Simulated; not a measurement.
Ideal-gas functions of C2H4FInO, SMILES `C=C[O][InH][F]` at 400 K and 1 bar, from a frequency run at PBE0-D4/def2-TZVP.

Molar mass 177.87 g/mol, point group Cs (symmetry number 1), electronic degeneracy 1, moments of inertia 97.971, 253.056, 351.026 u Å². Harmonic wavenumbers (cm⁻¹, unscaled): 53, 129, 136, 153, 395, 401, 499, 568, 593, 727, 870, 988, 993, 1221, 1355, 1429, 1692, 1933, 3134, 3163, 3263.

Use S(trans) = R[1.5 ln M + 2.5 ln T − 1.1517]; rotational temperatures θ = 24.2544 K / I; S(rot) = R[ln(√π/σ · √(T³/θAθBθC)) + 1.5]; for each mode x = 1.438777 ν̃/T, S = R[x/(eˣ − 1) − ln(1 − e⁻ˣ)] and H = RT x/(eˣ − 1); 1 cm⁻¹ = 0.0119627 kJ/mol; R = 8.31446 J/(mol·K).

Q: By hand: the entropy, in J/(mol·K).

A: Translation 179.6. Rotation: θ = 0.2476, 0.0958, 0.0691 K, giving 118.6. Vibration, mode by mode: 22.11, 14.77, 14.34, 13.38, 6.06, 5.95, 4.48, 3.68, 3.43, 2.35, 1.56, 1.11, 1.10, 0.56, 0.38, 0.30, 0.13, 0.06, 0.00, 0.00, 0.00, in all 95.8. Electronic 0.0. Sum 394.0 J/(mol·K).

Q: By hand: H − E and G − E in kJ/mol, counted from the electronic energy.

A: Zero-point energy ½ × 23695 × 0.0119627 = 141.7; thermal vibration 19.2; translation, rotation and pV give 4 RT = 13.3. H − E = 174.2 kJ/mol, and G − E = 174.2 − 400 × 394.0/1000 = 16.6 kJ/mol.

Vibration gives 24 % of the entropy, 51.2 J/(mol·K) of it from the modes under 150 cm⁻¹: soft modes count most, and the harmonic formula is weakest for them. The sum counts one conformer and one mirror image; others add a mixing term.

Wall times of runs on this molecule (9 atoms): PBE0-D4/def2-TZVP relaxation, 41 s; PBE0-D4/def2-TZVP vibrational analysis, 92 s. They ran on 4 threads of Intel Xeon Platinum 8488C. The hosts were shared, so the times are rough. The program was a development build.
